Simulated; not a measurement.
Gas-phase electronic energies from the program, PBE0-D4/def2-TZVP geometries. CCSD(T)/CBS is the MP2 limit (def2-TZVPP, def2-QZVPP) plus CCSD(T) − MP2 in def2-TZVPP, frozen cores. Functionals use def2-TZVPP. B3LYP here is the variant with VWN-RPA as its local correlation; programs differ in this. For Ge outer-core shells are correlated without core-valence functions, which leaves a few kJ/mol of doubt a bond. Scalar relativity is left out up to krypton. Each species was taken in one conformer, which may not be the lowest.

Reaction (cleavage of the Si–Si bond): `O=CO[SiH2][SiH2]O` + `[OH][GeH3]` → `O[SiH2][O][GeH3]` + `O=CO[SiH3]`

| level | ΔE (eV) |
| --- | --- |
| r2SCAN-D4 | -1.21 |
| ωB97X-V | -1.26 |
| B2PLYP | -1.36 |
| PBE | -1.02 |
| PBE0 | -1.12 |
| B3LYP | -1.30 |
| CCSD(T)/def2-TZVPP | -1.34 |
| MP2/CBS(def2) | -1.39 |

(1) What does CCSD(T)/CBS give? (An estimate is asked.)

Largest T1 diagnostic among the species: 0.016.

Results:

(1) The calculation gave: -1.31 eV. The listed levels differ from it by 0.10, 0.05, -0.05, 0.29, 0.19, 0.01, -0.03, -0.08 eV.

From PBE to PBE0 (25 % exact exchange), in def2-TZVPP and without D4, ΔE moves by −0.10 eV. The D4 term adds +0.05 eV with B3LYP and +0.03 eV with PBE0; it sums over pairs of atoms, weighted by their polarisabilities, and B3LYP, whose exchange is more repulsive, gets the larger term. In def2-TZVPP, CCSD(T) changes the Hartree–Fock value by +0.27 eV (the triples alone add +0.04 eV) and MP2 changes it by +0.19 eV.

CCSD(T)/CBS has its own doubt, a few kJ/mol and more with outer-core shells, so smaller differences from it don't rank the levels.

Wall times of runs on species here (6 to 12 atoms): PBE0-D4/def2-TZVPP single point (4 runs), 0.4 to 2.3 s each on 2 to 4 threads, plus one NVIDIA H100 GPU for one of the runs; PBE0-D4/def2-TZVP vibrational analysis (3 runs), 11 to 85 s each on 2 to 4 threads. They ran on various AMD EPYC, Arm Neoverse and Intel Xeon processors. The hosts and some GPUs were shared, so the times are rough. The program was a development build.
